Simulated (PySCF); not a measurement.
PySCF input file for C3H4F2O, SMILES CC(C(F)F)=O, PBE/def2-TZVP. The structure is a stationary point at B3LYP-D3(BJ)/def2-SVP. Other conformers were not sampled.

```python
import numpy as np
from pyscf import gto, scf, dft, lo
from pyscf.data import radii
from pyscf.prop.polarizability import rks as pol

mol = gto.M(
    atom='''
    C     1.72068385    0.18383074   -0.12515927
    C     0.43570979    0.21517911    0.65776152
    O     0.34126244    0.48899117    1.82918549
    C    -0.83333934   -0.13627469   -0.13948955
    F    -0.96331730    0.73016626   -1.17825360
    F    -0.70533047   -1.38745644   -0.65412567
    H     2.56443098    0.43989540    0.52726901
    H     1.86012540   -0.81775142   -0.56219196
    H     1.65458169    0.89230524   -0.96626054
    H    -1.72973360   -0.08717783    0.50043671
    ''',
    basis='def2-TZVP',
    charge=0,
    spin=0,
    max_memory=1600,
    verbose=4,
)
mf = dft.RKS(mol, xc='pbe').density_fit(auxbasis='def2-universal-jkfit')
mf.grids.level = 3
mf.conv_tol = 1e-10
mf.max_cycle = 100
mf.kernel()
mf.analyze()

# [left out here: the lines that compute and print the populations, bond orders and multipoles]
```

Output:

```
[...]
MO #147 energy= 3.59343302735015   occ= 0
MO #148 energy= 3.63170752011876   occ= 0
MO #149 energy= 3.63489220306063   occ= 0
MO #150 energy= 3.69455385285686   occ= 0
MO #151 energy= 3.69671561107524   occ= 0
MO #152 energy= 3.77873676873642   occ= 0
MO #153 energy= 3.81307592895503   occ= 0
MO #154 energy= 3.86325211313524   occ= 0
MO #155 energy= 3.88116224262463   occ= 0
MO #156 energy= 3.8904941181551    occ= 0
MO #157 energy= 3.92518574800137   occ= 0
MO #158 energy= 3.95023966912653   occ= 0
MO #159 energy= 3.98066310296065   occ= 0
MO #160 energy= 4.22622953528454   occ= 0
MO #161 energy= 4.24641777654909   occ= 0
MO #162 energy= 4.27800198414474   occ= 0
MO #163 energy= 4.35657596523391   occ= 0
MO #164 energy= 4.46837738746638   occ= 0
MO #165 energy= 4.61466785447352   occ= 0
MO #166 energy= 4.63973621606364   occ= 0
MO #167 energy= 4.99261131354554   occ= 0
MO #168 energy= 5.04374767728111   occ= 0
MO #169 energy= 5.05369699395874   occ= 0
MO #170 energy= 5.1243345378002    occ= 0
MO #171 energy= 5.45221724178727   occ= 0
MO #172 energy= 5.53623219115995   occ= 0
MO #173 energy= 6.01439154154792   occ= 0
MO #174 energy= 6.18612998287973   occ= 0
MO #175 energy= 6.21719167238972   occ= 0
MO #176 energy= 6.34540938897379   occ= 0
MO #177 energy= 6.36258052710669   occ= 0
MO #178 energy= 6.64585605099923   occ= 0
MO #179 energy= 6.70199953594185   occ= 0
MO #180 energy= 6.7067992934154    occ= 0
MO #181 energy= 6.7071971523573    occ= 0
MO #182 energy= 6.71718857914679   occ= 0
MO #183 energy= 6.72441005629202   occ= 0
MO #184 energy= 6.73966568431657   occ= 0
MO #185 energy= 6.79515360685797   occ= 0
MO #186 energy= 6.80760029934597   occ= 0
MO #187 energy= 6.89209370121575   occ= 0
MO #188 energy= 6.91345997869455   occ= 0
MO #189 energy= 6.95699155052283   occ= 0
MO #190 energy= 7.06628691708997   occ= 0
MO #191 energy= 7.08612444396091   occ= 0
MO #192 energy= 7.14621306574697   occ= 0
MO #193 energy= 7.20119244395795   occ= 0
MO #194 energy= 7.34100111756304   occ= 0
MO #195 energy= 8.11605279572866   occ= 0
MO #196 energy= 8.17501309414098   occ= 0
MO #197 energy= 8.21756109938373   occ= 0
MO #198 energy= 8.26158567418494   occ= 0
MO #199 energy= 8.52663531891189   occ= 0
MO #200 energy= 8.62059115239755   occ= 0
MO #201 energy= 8.65189535319159   occ= 0
MO #202 energy= 8.76880263236269   occ= 0
MO #203 energy= 8.82186525633323   occ= 0
MO #204 energy= 8.83727820721374   occ= 0
MO #205 energy= 22.0084051914478   occ= 0
MO #206 energy= 22.1669771387896   occ= 0
MO #207 energy= 22.6895040161545   occ= 0
MO #208 energy= 43.4222125257541   occ= 0
MO #209 energy= 56.5376528121687   occ= 0
MO #210 energy= 56.7852927490514   occ= 0
 ** Mulliken pop on meta-lowdin orthogonal AOs  **
 ** Mulliken pop  **
pop of  0 C 1s            1.99985
pop of  0 C 2s            1.04456
pop of  0 C 3s            0.00270
pop of  0 C 4s            0.00170
pop of  0 C 5s            0.00009
pop of  0 C 2px           1.07291
pop of  0 C 2py           1.13572
pop of  0 C 2pz           1.12624
pop of  0 C 3px           0.00407
pop of  0 C 3py           0.00219
pop of  0 C 3pz           0.00367
pop of  0 C 4px           0.00088
pop of  0 C 4py           0.00027
pop of  0 C 4pz           0.00073
pop of  0 C 3dxy          0.00032
pop of  0 C 3dyz          0.00105
pop of  0 C 3dz^2         0.00075
pop of  0 C 3dxz          0.00129
pop of  0 C 3dx2-y2       0.00125
pop of  0 C 4dxy          0.00018
pop of  0 C 4dyz          0.00017
pop of  0 C 4dz^2         0.00036
pop of  0 C 4dxz          0.00038
pop of  0 C 4dx2-y2       0.00027
pop of  0 C 4f-3          0.00017
pop of  0 C 4f-2          0.00015
pop of  0 C 4f-1          0.00027
pop of  0 C 4f+0          0.00010
pop of  0 C 4f+1          0.00004
pop of  0 C 4f+2          0.00153
pop of  0 C 4f+3          0.00005
pop of  1 C 1s            1.99986
pop of  1 C 2s            0.95334
pop of  1 C 3s            0.00855
pop of  1 C 4s            0.00061
pop of  1 C 5s            0.00016
pop of  1 C 2px           0.99987
pop of  1 C 2py           0.77156
pop of  1 C 2pz           0.87738
pop of  1 C 3px           0.00625
pop of  1 C 3py           0.00434
pop of  1 C 3pz           0.01377
pop of  1 C 4px           0.00035
pop of  1 C 4py           0.00036
pop of  1 C 4pz           0.00127
pop of  1 C 3dxy          0.00082
pop of  1 C 3dyz          0.00256
pop of  1 C 3dz^2         0.00155
pop of  1 C 3dxz          0.00486
pop of  1 C 3dx2-y2       0.00129
pop of  1 C 4dxy          0.00030
pop of  1 C 4dyz          0.00037
pop of  1 C 4dz^2         0.00071
pop of  1 C 4dxz          0.00062
pop of  1 C 4dx2-y2       0.00028
pop of  1 C 4f-3          0.00020
pop of  1 C 4f-2          0.00020
pop of  1 C 4f-1          0.00066
pop of  1 C 4f+0          0.00122
pop of  1 C 4f+1          0.00031
pop of  1 C 4f+2          0.00060
pop of  1 C 4f+3          0.00028
pop of  2 O 1s            1.99993
pop of  2 O 2s            1.68691
pop of  2 O 3s            0.00908
pop of  2 O 4s            0.00043
pop of  2 O 5s            0.00006
pop of  2 O 2px           1.84389
pop of  2 O 2py           1.31462
pop of  2 O 2pz           1.47707
pop of  2 O 3px           0.00730
pop of  2 O 3py           0.00149
pop of  2 O 3pz           0.00182
pop of  2 O 4px           0.00018
pop of  2 O 4py           0.00004
pop of  2 O 4pz           0.00017
pop of  2 O 3dxy          0.00016
pop of  2 O 3dyz          0.00368
pop of  2 O 3dz^2         0.00782
pop of  2 O 3dxz          0.00245
pop of  2 O 3dx2-y2       0.00023
pop of  2 O 4dxy          0.00001
pop of  2 O 4dyz          0.00015
pop of  2 O 4dz^2         0.00053
pop of  2 O 4dxz          0.00012
pop of  2 O 4dx2-y2       0.00001
pop of  2 O 4f-3          0.00001
pop of  2 O 4f-2          0.00002
pop of  2 O 4f-1          0.00027
pop of  2 O 4f+0          0.00056
pop of  2 O 4f+1          0.00015
pop of  2 O 4f+2          0.00004
pop of  2 O 4f+3          0.00001
pop of  3 C 1s            1.99986
pop of  3 C 2s            0.98317
pop of  3 C 3s            0.00804
pop of  3 C 4s            0.00092
pop of  3 C 5s            0.00013
pop of  3 C 2px           1.10322
pop of  3 C 2py           0.64714
pop of  3 C 2pz           0.81291
pop of  3 C 3px           0.00740
pop of  3 C 3py           0.01362
pop of  3 C 3pz           0.01280
pop of  3 C 4px           0.00060
pop of  3 C 4py           0.00038
pop of  3 C 4pz           0.00083
pop of  3 C 3dxy          0.00458
pop of  3 C 3dyz          0.00355
pop of  3 C 3dz^2         0.00364
pop of  3 C 3dxz          0.00411
pop of  3 C 3dx2-y2       0.00347
pop of  3 C 4dxy          0.00013
pop of  3 C 4dyz          0.00032
pop of  3 C 4dz^2         0.00040
pop of  3 C 4dxz          0.00019
pop of  3 C 4dx2-y2       0.00046
pop of  3 C 4f-3          0.00025
pop of  3 C 4f-2          0.00023
pop of  3 C 4f-1          0.00034
pop of  3 C 4f+0          0.00024
pop of  3 C 4f+1          0.00017
pop of  3 C 4f+2          0.00138
pop of  3 C 4f+3          0.00012
pop of  4 F 1s            1.99995
pop of  4 F 2s            1.84371
pop of  4 F 3s            0.00459
pop of  4 F 4s            0.00067
pop of  4 F 5s            0.00004
pop of  4 F 2px           1.94949
pop of  4 F 2py           1.77031
pop of  4 F 2pz           1.68441
pop of  4 F 3px           0.00347
pop of  4 F 3py           0.00238
pop of  4 F 3pz           0.00199
pop of  4 F 4px           0.00010
pop of  4 F 4py           0.00016
pop of  4 F 4pz           0.00015
pop of  4 F 3dxy          0.00056
pop of  4 F 3dyz          0.00312
pop of  4 F 3dz^2         0.00161
pop of  4 F 3dxz          0.00089
pop of  4 F 3dx2-y2       0.00084
pop of  4 F 4dxy          0.00006
pop of  4 F 4dyz          0.00038
pop of  4 F 4dz^2         0.00018
pop of  4 F 4dxz          0.00009
pop of  4 F 4dx2-y2       0.00010
pop of  4 F 4f-3          0.00002
pop of  4 F 4f-2          0.00004
pop of  4 F 4f-1          0.00014
pop of  4 F 4f+0          0.00004
pop of  4 F 4f+1          0.00002
pop of  4 F 4f+2          0.00009
pop of  4 F 4f+3          0.00001
pop of  5 F 1s            1.99995
pop of  5 F 2s            1.84373
pop of  5 F 3s            0.00460
pop of  5 F 4s            0.00067
pop of  5 F 5s            0.00004
pop of  5 F 2px           1.94811
pop of  5 F 2py           1.59599
pop of  5 F 2pz           1.85999
pop of  5 F 3px           0.00358
pop of  5 F 3py           0.00164
pop of  5 F 3pz           0.00262
pop of  5 F 4px           0.00011
pop of  5 F 4py           0.00020
pop of  5 F 4pz           0.00010
pop of  5 F 3dxy          0.00116
pop of  5 F 3dyz          0.00224
pop of  5 F 3dz^2         0.00096
pop of  5 F 3dxz          0.00026
pop of  5 F 3dx2-y2       0.00239
pop of  5 F 4dxy          0.00012
pop of  5 F 4dyz          0.00027
pop of  5 F 4dz^2         0.00011
pop of  5 F 4dxz          0.00003
pop of  5 F 4dx2-y2       0.00028
pop of  5 F 4f-3          0.00009
pop of  5 F 4f-2          0.00003
pop of  5 F 4f-1          0.00006
pop of  5 F 4f+0          0.00005
pop of  5 F 4f+1          0.00000
pop of  5 F 4f+2          0.00009
pop of  5 F 4f+3          0.00005
pop of  6 H 1s            0.84780
pop of  6 H 2s            0.00555
pop of  6 H 3s            0.00282
pop of  6 H 2px           0.00039
pop of  6 H 2py           0.00005
pop of  6 H 2pz           0.00022
pop of  7 H 1s            0.84060
pop of  7 H 2s            0.00463
pop of  7 H 3s            0.00271
pop of  7 H 2px           0.00013
pop of  7 H 2py           0.00050
pop of  7 H 2pz           0.00018
pop of  8 H 1s            0.84031
pop of  8 H 2s            0.00462
pop of  8 H 3s            0.00271
pop of  8 H 2px           0.00011
pop of  8 H 2py           0.00028
pop of  8 H 2pz           0.00042
pop of  9 H 1s            0.86142
pop of  9 H 2s            0.00776
pop of  9 H 3s            0.00370
pop of  9 H 2px           0.00086
pop of  9 H 2py           0.00046
pop of  9 H 2pz           0.00049
 [note: PySCF takes these on meta-Lowdin orbitals]
 ** Mulliken atomic charges  **
charge of    0C =     -0.40390
charge of    1C =      0.34552
charge of    2O =     -0.35918
charge of    3C =      0.38540
charge of    4F =     -0.26962
charge of    5F =     -0.26952
charge of    6H =      0.14317
charge of    7H =      0.15126
charge of    8H =      0.15156
charge of    9H =      0.12531
Dipole moment(X, Y, Z, Debye):  0.74101, -0.13866, -0.97742
Mulliken charges [-0.3761  0.1419 -0.2142  0.2485 -0.1594 -0.1593  0.1411  0.1479  0.1479
  0.0817] spin [0. 0. 0. 0. 0. 0. 0. 0. 0. 0.]
lowdin charges [-0.2716 -0.3621  0.1814 -0.4606  0.1741  0.1741  0.1383  0.1485  0.1488
  0.1291] spin [0. 0. 0. 0. 0. 0. 0. 0. 0. 0.]
meta_lowdin charges [-0.4039  0.3455 -0.3592  0.3854 -0.2696 -0.2695  0.1432  0.1513  0.1516
  0.1253] spin [0. 0. 0. 0. 0. 0. 0. 0. 0. 0.]
IAO charges [-0.4943  0.3525 -0.3648  0.3779 -0.2823 -0.2821  0.1749  0.1805  0.1808
  0.1568] spin [0. 0. 0. 0. 0. 0. 0. 0. 0. 0.]
bond order C1-C2: Mayer 0.995, Wiberg (Lowdin) 1.280
bond order C1-O3: Mayer -0.033, Wiberg (Lowdin) 0.185
bond order C2-O3: Mayer 2.163, Wiberg (Lowdin) 2.695
bond order C1-C4: Mayer -0.021, Wiberg (Lowdin) 0.145
bond order C2-C4: Mayer 0.895, Wiberg (Lowdin) 1.100
bond order O3-C4: Mayer -0.004, Wiberg (Lowdin) 0.190
bond order C2-F5: Mayer 0.009, Wiberg (Lowdin) 0.113
bond order C4-F5: Mayer 1.102, Wiberg (Lowdin) 1.746
bond order C2-F6: Mayer 0.010, Wiberg (Lowdin) 0.113
bond order C4-F6: Mayer 1.103, Wiberg (Lowdin) 1.746
bond order C1-H7: Mayer 0.963, Wiberg (Lowdin) 0.891
bond order C1-H8: Mayer 0.929, Wiberg (Lowdin) 0.870
bond order C1-H9: Mayer 0.929, Wiberg (Lowdin) 0.870
bond order C4-H10: Mayer 0.960, Wiberg (Lowdin) 0.865
dipole / D [ 0.741  -0.1387 -0.9774] traceless quadrupole (Buckingham) / D A [[ 7.2472 -0.0398 -3.4734]
 [-0.0398  0.0607 -2.3629]
 [-3.4734 -2.3629 -7.3079]]
ESP charges [-0.4879  0.5461 -0.4403  0.1216 -0.1572 -0.1572  0.1597  0.1528  0.1522
  0.1101]
Isotropic polarizability 41.4782104126
Polarizability anisotropy 9.63121544482
 [note: both in bohr^3; PySCF takes this anisotropy from the diagonal elements only, so it depends on the orientation; the off-diagonal elements (xy 0.85, xz -1.60, yz 2.39) make the rotation-invariant anisotropy larger]
```

The calculation finished and met its thresholds.

Cost: roughly 60 core-seconds.
